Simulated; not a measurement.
Total energies of TiCp2(CN)2 (C₁₂H₁₀N₂Ti) from the program at PBE0-D4/def2-TZVP, gas phase (1 Eh = 27.2114 eV = 2625.5 kJ/mol). The reference geometry is relaxed at PBE-D4/def2-SVP.

```xyz
25

Ti    0.148   -0.041    0.266
C    -0.641    1.715   -1.096
C     0.452    2.236   -0.353
C     0.095    2.216    1.030
C    -1.224    1.694    1.140
C    -1.674    1.358   -0.172
H    -0.685    1.606   -2.186
H     1.417    2.562   -0.758
H     0.742    2.516    1.863
H    -1.786    1.556    2.069
H    -2.651    0.930   -0.424
C    -0.817   -1.327   -1.457
C    -0.807   -2.148   -0.298
C     0.554   -2.383    0.065
C     1.386   -1.720   -0.879
C     0.542   -1.044   -1.809
H    -1.708   -0.975   -1.989
H    -1.685   -2.509    0.250
H     0.895   -2.944    0.943
H     2.480   -1.712   -0.878
H     0.880   -0.440   -2.660
C     2.147    0.248    0.825
N     3.265    0.431    1.159
C    -0.493   -0.711    2.146
N    -0.833   -1.113    3.203
```

```csv
state,geometry,energy (Eh)
charge 0 singlet,reference,-1421.64988
charge 1 doublet,reference,-1421.31472
charge 1 doublet,relaxed at PBE-D4/def2-SVP,-1421.31723
charge -1 doublet,reference,-1421.73348
charge -1 doublet,relaxed at PBE-D4/def2-SVP,-1421.73699
free Ti atom (triplet),–,-849.14317
free C atom (triplet),–,-37.80537
free H atom (doublet),–,-0.50104
free N atom (quartet),–,-54.54382
```

Single mean-field runs in def2-TZVP are fitted with def2-universal-jkfit.

Task: Work out the vertical ionisation energy to the doublet.

Result: E(charge 1 doublet) − E(charge 0 singlet) = -1421.31472 − (-1421.64988) = 0.33516 Eh = 9.12 eV. For comparison, −ε of the highest occupied level is 7.62 eV at this level, 1.50 eV less.

Task: Work out the vertical electron affinity, to the doublet.

Result: E(charge 0 singlet) − E(charge -1 doublet) = -1421.64988 − (-1421.73348) = 0.08360 Eh = 2.27 eV. The basis lacks diffuse functions, which makes affinities too small.

Task: Give the fundamental gap IE − EA, the Mulliken electronegativity (IE + EA)/2 and the hardness (IE − EA)/2.

Result: From the values in Eh: IE − EA = 0.33516 − 0.08360 = 0.25156 Eh = 6.85 eV; (IE + EA)/2 = 5.70 eV; (IE − EA)/2 = 3.42 eV. The HOMO–LUMO gap of the same run is 4.29 eV, 2.56 eV smaller than the fundamental gap.

Task: How much does the charge 1 doublet relax, and what is the adiabatic ionisation energy?

Result: Relaxation: -1421.31472 − (-1421.31723) = 0.00251 Eh = 0.07 eV. Adiabatic ionisation energy: 0.33265 Eh = 9.05 eV, without zero-point energy. 

Task: How much does the charge -1 doublet relax, and what is the adiabatic electron affinity?

Result: Relaxation: -1421.73348 − (-1421.73699) = 0.00351 Eh = 0.10 eV. Adiabatic electron affinity: 0.08711 Eh = 2.37 eV, without zero-point energy. 

Task: What is the binding energy per atom against free atoms?

Result: Atoms: 1 × (-849.14317) + 12 × (-37.80537) + 10 × (-0.50104) + 2 × (-54.54382) = -1416.90565 Eh. Binding: -1416.90565 − (-1421.64988) = 4.74423 Eh = 129.10 eV, or 5.16 eV for each of 25 atoms (no zero-point energy, no counterpoise term).

Time and hardware: 5 timed runs behind this (PBE0-D4/def2-TZVP single point; inputs of 25 atoms) took 8 to 20 s of wall time each (median 16 s), on one NVIDIA H100 GPU, with 2 threads of AMD EPYC 7R13. Launch command: `dft run in.yaml --threads 2 --pin off --events-out ev --progress --plain --max-ram 32768MiB --backend cuda --devices 0, --max-vram 18GiB`. The hosts and some GPUs were shared, and the program was a development build.
